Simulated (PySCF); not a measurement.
Calculation: PBE-D3(BJ)/def2-TZVP // B3LYP-D3(BJ)/def2-TZVP (PySCF). Isolated molecules, 0 K electronic values unless said otherwise. Excitations are Tamm–Dancoff values on a coarser integration grid. The basis has no diffuse functions, so Rydberg states are missing or too high.

Reference species (SMILES): `C1=C[SiH2]C=C1Cl` (neutral, multiplicity 1).

```
Item                    Value
-------------------  --------
S1 excitation (TDA)   4.30 eV
LUMO                 -2.69 eV
```

Changed species: `ClC1=CC=C[SiH2]1`.

Q: Predict the effect on the S1 excitation (TDA) and LUMO.

A: the S1 excitation (TDA) drops by 0.20 eV, to 4.10 eV; the LUMO is nearly the same.
